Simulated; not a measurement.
The numbers below are computed, except where a source is named.
Tl IV, configuration [Kr] 4d10 4f14 5s1.75 5p6 5d10 5f0.25 (fractional occupations, a model configuration).

Code: a radial shooting solver on a logarithmic mesh with Libxc functionals. Model: Dirac Kohn-Sham, BLYP, spin-unpolarised, spherical densities, point nucleus; open shells fill j = l - 1/2 first.

Energy parts (hartree):
total: -20286.4712
kinetic: 23518.1090
electron-nucleus: -51179.2024
Hartree: 7756.6415
exchange-correlation: -382.0194

Orbitals (lengths in bohr, moments of r in powers of bohr):
orbital  occ.  eigenvalue (hartree)       <r^4>      <r>   <1/r>
1s1/2       2             -3143.237   3.753e-07  0.01631   99.55
2s1/2       2             -560.1553  0.00005409  0.06804   24.56
2p1/2       2             -537.6779  0.00003199  0.05588   24.50
2p3/2       4             -461.7302  0.00005092  0.06468   19.69
3s1/2       2             -134.5946    0.001958   0.1770   9.006
3p1/2       2             -124.4762    0.001701   0.1674   8.914
3p3/2       4             -107.5922    0.002394   0.1835   7.658
3d3/2       4             -90.92763    0.001575   0.1595   7.558
3d5/2       6             -87.32264    0.001745   0.1644   7.276
4s1/2       2             -30.96256     0.04328   0.3914   3.820
4p1/2       2             -26.60684     0.04585   0.3931   3.709
4p3/2       4             -22.50010     0.06372   0.4275   3.274
4d3/2       4             -15.40087     0.07440   0.4333   3.075
4d5/2       6             -14.63487     0.08209   0.4444   2.976
4f5/2       6              -5.46901      0.1328   0.4642   2.626
4f7/2       8              -5.29979      0.1405   0.4706   2.588
5s1/2    1.75              -5.98198       1.066   0.8757   1.576
5p1/2       2              -4.51605       1.464   0.9382   1.452
5p3/2       4              -3.76408       2.143    1.030   1.293
5d3/2       4              -1.75372       6.466    1.305   1.005
5d5/2       6              -1.66678       7.406    1.349  0.9684
5f5/2    0.25              -0.40303       562.9    3.997  0.3034
5f7/2       0              -0.40224       570.1    4.015  0.3016

The highest occupied level is 5f5/2 at -10.967 eV. Summed over all electrons, <r^2> = 41.49 bohr^2, which gives a Langevin (diamagnetic) susceptibility term of -32.9 x 10^-6 cm^3/mol. The density falls to 0.001 e/bohr^3 at r = 3.37 bohr.

Run time: the run behind this took 0.18 s (wall time) on one thread of Arm Neoverse V2. The host was shared with other jobs, which can slow a run.
